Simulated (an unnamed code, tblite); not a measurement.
Onium cation family: gap (eV) at several levels, gas phase, relaxed structures; the unnamed code, xTB through tblite. Core potentials for I in the def2 sets, no spin–orbit coupling. A dash marks a value that wasn't run or was left out as unsound. The structures are stationary points that may keep the symmetry of their start.

```tsv
species	state	geometry	PBE-D4/def2-SVP	PBE-D4/def2-TZVP	r2SCAN-D4/def2-TZVP	PBE0-D4/def2-SVP	PBE0-D4/def2-TZVP
1-butyl-3-methylimidazolium (C8H15N2⁺)	singlet	PBE0-D4/def2-SVP	5.07	5.02	5.37	7.16	7.06
diphenyliodonium (C12H10I⁺)	singlet	PBE-D4/def2-SVP	3.52	3.52	3.84	5.34	5.32
methyldiphenylsulfonium (C13H13S⁺)	singlet	PBE0-D4/def2-SVP	4.27	4.16	4.47	6.11	5.99
N-butyl-N-methylpyrrolidinium (C9H20N⁺)	singlet	r2SCAN-D4/def2-SVP	7.34	7.14	7.99	9.70	9.41
N-butylpyridinium (C9H14N⁺)	singlet	PBE-D4/def2-SVP	3.60	3.69	4.13	5.88	5.96
bis(4-fluorophenyl)iodonium (C12H8F2I⁺)	singlet	r2SCAN-D4/def2-SVP	3.30	3.33	3.66	5.19	5.19
(4-methoxyphenyl)phenyliodonium (C13H12IO⁺)	singlet	PBE-D4/def2-SVP	2.70	2.75	3.06	4.54	4.57
phenacyltetrahydrothiophenium (C12H15OS⁺)	singlet	PBE-D4/def2-SVP	3.34	3.31	3.60	5.20	5.15
1-ethyl-3-methylimidazolium (C6H11N2⁺)	singlet	r2SCAN-D4/def2-SVP	5.15	5.08	5.43	7.21	7.11
tris(4-fluorophenyl)sulfonium (C18H12F3S⁺)	singlet	PBE-D4/def2-SVP	3.89	3.81	–	5.75	5.64
```

(1) Estimate the column for GFN2-xTB.

(1) 1-butyl-3-methylimidazolium (C8H15N2⁺) 3.53; diphenyliodonium (C12H10I⁺) 3.54; methyldiphenylsulfonium (C13H13S⁺) 3.93; N-butyl-N-methylpyrrolidinium (C9H20N⁺) 7.54; N-butylpyridinium (C9H14N⁺) 2.02; bis(4-fluorophenyl)iodonium (C12H8F2I⁺) 3.35; (4-methoxyphenyl)phenyliodonium (C13H12IO⁺) 2.73; phenacyltetrahydrothiophenium (C12H15OS⁺) 2.88; 1-ethyl-3-methylimidazolium (C6H11N2⁺) 4.78; tris(4-fluorophenyl)sulfonium (C18H12F3S⁺) 3.67.

Over the 9 species that have every level, the mean is 3.81 at GFN2-xTB, 4.25 at PBE-D4/def2-SVP, 4.22 at PBE-D4/def2-TZVP, 4.62 at r2SCAN-D4/def2-TZVP, 6.26 at PBE0-D4/def2-SVP, 6.19 at PBE0-D4/def2-TZVP. Orbital gaps grow with the share of exact exchange and aren't one observable across functionals.

Time and hardware: various Arm Neoverse and Intel Xeon processors; r2SCAN-D4/def2-TZVP single point in the unnamed code (9 runs, 19 to 30 atoms), 9.5 to 50 s each on 4 to 6 threads; PBE-D4/def2-SVP relaxation in the unnamed code (5 runs, 23 to 34 atoms), 9 s to 2.1 min each on 4 to 8 threads; PBE0-D4/def2-SVP relaxation in the unnamed code (2 runs, 25 to 27 atoms), 41 s to 8.9 min each on 4 threads. The hosts were shared, and the unnamed code was a development build.
